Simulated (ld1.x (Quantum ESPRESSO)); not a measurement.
# Building the ultrasoft potential for Ho (Z = 67) (LDA (PZ), scalar-relativistic).

ld1.x (Quantum ESPRESSO) 7.5 input, shortened:

```
&input
   title='Ho', zed=67., rel=1, dft='PZ', iswitch=3,
   config='[Xe] 4f10 5d1.5 6s1.5 6p0'
 /
 &inputp
   pseudotype=3, tm=.true., lloc=-2, rcloc=3.00,
   nlcc=.true., new_core_ps=.true.,
   which_augfun='PSQ', rmatch_augfun_nc=.true.
 /
6
5S  1  0   2.00   0.00  1.80  2.00  0.0
6S  2  0   1.50   0.00  1.80  2.00  0.0
5P  2  1   6.00   0.00  1.95  2.15  0.0
6P  3  1   0.00   0.00  1.95  2.15  0.0
5D  3  2   1.50   0.00  2.60  3.15  0.0
5D  3  2   0.00   0.75  2.60  3.15  0.0
 &test
   configts(1)='5s2 5p6 5d1.5 6s1.5 6p0'
 /
```

All-electron outer shells of the reference configuration (LDA (PZ), scalar-relativistic, ld1.x):

| shell | level (eV) | outermost node (bohr) | outermost maximum (bohr) |
| --- | --- | --- | --- |
| 4d | -165.46 | 0.25 | 0.52 |
| 5s | -53.82 | 0.61 | 1.13 |
| 5p | -28.58 | 0.66 | 1.28 |
| 4f | -8.86 | – | 0.52 |
| 6s | -4.29 | 1.52 | 3.22 |
| 5d | -2.00 | 0.74 | 1.93 |
| 6p | -1.31 | 1.84 | 4.52 |

(1) Estimate the cutoffs (Ry, on a coarse ladder) from which the occupation-weighted sum of valence levels, in a spherical-Bessel basis at the reference potential, stays within 10 and 1 mRy of its value at 400 Ry.

(2) What does a ghost test show?

(3) Is the overlap operator S = 1 + Σ q|β⟩⟨β| positive definite (Bessel basis up to 400 Ry)?

Answers

(1) 18 Ry and 30 Ry.

(2) No extra level below or beside the all-electron valence levels (s, p, d, f tested).

(3) Yes: its lowest eigenvalue is 0.17 (p channel).

Its largest configuration-test error is -36 meV (5s2 5p6 5d1 6s0 6p0). Test run stopped at test 4 of 9 (negative rho).

The calculation behind this needed 1.4 s (wall time) on one thread (processor not recorded).
